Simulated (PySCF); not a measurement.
# Basis and Hamiltonian dependence of the excitation energy of Rn⁺

Rn⁺ [Xe] 4f14 5d10 6s2 6p5 (2P) → Rn⁺ [Xe] 4f14 5d10 6s1 6p6 (2S). Calculated with PySCF 2.14 from differences of total energies of unrestricted determinants, without spin-orbit coupling. Values in eV.

```json
{"basis": "def2-TZVPPD with the def2 core potential (60 electrons)", "Hamiltonian": "ECP", "functions": "59", "UHF": "17.194", "r2SCAN": "15.176", "PBE0": "15.394", "MP2 (valence)": "15.320", "CCSD(T) (valence)": "10.955", "CCSD(T) (valence and next inner shell)": "11.106"}
{"basis": "x2c-TZVPPall", "Hamiltonian": "spin-free X2C", "functions": "83", "UHF": "17.164", "r2SCAN": "15.133", "PBE0": "15.333", "MP2 (valence)": "15.355", "CCSD(T) (valence)": "12.456", "CCSD(T) (valence and next inner shell)": "12.675"}
{"basis": "aug-cc-pVTZ-DK3", "Hamiltonian": "spin-free X2C", "functions": "84", "UHF": "17.161", "r2SCAN": "15.124", "PBE0": "15.322", "MP2 (valence)": "15.327", "CCSD(T) (valence)": "10.925", "CCSD(T) (valence and next inner shell)": "n/a"}
{"basis": "ANO-R2", "Hamiltonian": "spin-free X2C", "functions": "84", "UHF": "17.137", "r2SCAN": "n/a", "PBE0": "n/a", "MP2 (valence)": "15.366", "CCSD(T) (valence)": "12.890", "CCSD(T) (valence and next inner shell)": "n/a"}
{"basis": "x2c-TZVPPall with one added diffuse shell each of s, p, d, f type", "Hamiltonian": "spin-free X2C", "functions": "99", "UHF": "17.166", "r2SCAN": "15.135", "PBE0": "15.335", "MP2 (valence)": "15.344", "CCSD(T) (valence)": "10.962", "CCSD(T) (valence and next inner shell)": "11.169"}
{"basis": "aug-cc-pVQZ-PP with one added diffuse shell each of s, p, d, f, g type with ECP60MDF", "Hamiltonian": "ECP", "functions": "117", "UHF": "17.205", "r2SCAN": "15.176", "PBE0": "15.399", "MP2 (valence)": "15.295", "CCSD(T) (valence)": "n/a", "CCSD(T) (valence and next inner shell)": "n/a"}
{"basis": "aug-cc-pwCVTZ-DK3 with one added diffuse shell each of s, d, f type", "Hamiltonian": "spin-free X2C", "functions": "138", "UHF": "17.183", "r2SCAN": "15.155", "PBE0": "15.349", "MP2 (valence)": "15.369", "CCSD(T) (valence)": "n/a", "CCSD(T) (valence and next inner shell)": "n/a"}
{"basis": "aug-cc-pV5Z-PP with ECP60MDF", "Hamiltonian": "ECP", "functions": "139", "UHF": "17.208", "r2SCAN": "15.181", "PBE0": "15.402", "MP2 (valence)": "15.286", "CCSD(T) (valence)": "n/a", "CCSD(T) (valence and next inner shell)": "n/a"}
{"basis": "x2c-QZVPPall", "Hamiltonian": "spin-free X2C", "functions": "142", "UHF": "17.183", "r2SCAN": "15.161", "PBE0": "15.353", "MP2 (valence)": "15.336", "CCSD(T) (valence)": "n/a", "CCSD(T) (valence and next inner shell)": "n/a"}
```

Q: Estimate the row for def2-QZVPPD with the def2 core potential (60 electrons) (ECP, 91 functions).

A: From the rows with the same Hamiltonian and similar size; the calculation gives UHF 17.21; r2SCAN 15.18; PBE0 15.40; MP2 (valence) 15.30; CCSD(T) (valence) 10.88 (eV).

Frozen in the all-electron rows: valence: [Xe] 4f14 5d10; valence and next inner shell: [Kr] 4d10 4f14; with a core potential, the same shells as far as they lie outside it.
